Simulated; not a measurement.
Abridged output of a molecular run:

```
Functional definition: HF
1171 factors; integrals over basis functions are off by at most 1.2e-3 eV
mean field evaluation 1: about -21979.0160 eV, gradient 3.5e1 eV
mean field evaluation 2: about -21979.0875 eV, gradient 3.5e1 eV
mean field evaluation 4: about -21982.4535 eV, gradient 3.5e0 eV
mean field evaluation 8: about -21982.5019 eV, gradient 1.6e-1 eV
mean field evaluation 16: about -21982.4255 eV, gradient 4.5e-1 eV
mean field -21982.50211998 eV, -807.8420526343 hartree, gradient 5.0e-6 eV, S^2 0.000000; 0 other end points of the search recorded, 0 dependent functions left out
13 core orbitals not correlated: weight in the atoms' cores, before any rotation towards them, 1.000 or more for the frozen orbitals, at most 0.000 for the correlated occupied ones
reference -21982.50211998 eV, -807.8420526343 hartree; 15, 15 occupied and 90, 90 virtual orbitals, 1171 factors
second order -17.44276858 eV of doubles, -0.00000000 eV of singles
cycle   1  -18.56425458 eV  change    -1.1e0 eV  update   9.7e-2
cycle   2  -19.09827295 eV  change   -5.3e-1 eV  update   2.9e-2
cycle   3  -19.18499155 eV  change   -8.7e-2 eV  update   1.3e-2
cycle   4  -19.18069948 eV  change    4.3e-3 eV  update   3.5e-3
cycle   5  -19.18016037 eV  change    5.4e-4 eV  update   1.5e-3
cycle   6  -19.18010802 eV  change    5.2e-5 eV  update   4.8e-4
cycle   7  -19.17994665 eV  change    1.6e-4 eV  update   1.6e-4
cycle   8  -19.17994156 eV  change    5.1e-6 eV  update   5.5e-5
cycle   9  -19.17994478 eV  change   -3.2e-6 eV  update   1.9e-5
perturbative correction -0.59370398 eV, -0.0218182187 hartree
Total energy: -22002.27576874 eV, -808.5687208229 hartree
```

Its atoms:

Z-matrix (Å, degrees):
```
B
S 1 2.063
C 1 1.554 2 59.7
H 1 1.195 2 109.2 3 -114.7
H 1 1.203 2 108.9 3 112.5
Si 2 2.181 1 92.3 3 -102.2
H 3 1.086 1 121.9 2 105.0
H 3 1.087 1 120.7 2 -101.0
N 6 1.705 2 114.5 1 172.0
H 6 1.480 2 104.2 1 51.8
H 6 1.478 2 107.0 1 -70.1
H 9 1.006 6 120.9 2 85.6
H 9 1.007 6 122.1 2 -66.4
```

Task: Which basis set was used?
A. def2-TZVPPD
B. def2-TZVPP
C. def2-SVPD
D. def2-SVP

Result: D. It gives 118 functions.

Task: Write the keys of the input that set method, charge and spin (a neutral closed shell needs none for the last two).

Result: 
```yaml
correlation: {method: ccsd_t}
```

Wall-clock times of runs on this molecule (13 atoms): CCSD(T)/def2-SVP single point, 4.4 s; CCSD(T)/def2-TZVPP single point, 2.2 min. They ran on 4 threads of Intel Xeon Platinum 8488C. The hosts were shared, so the times are rough. The program was a development build.
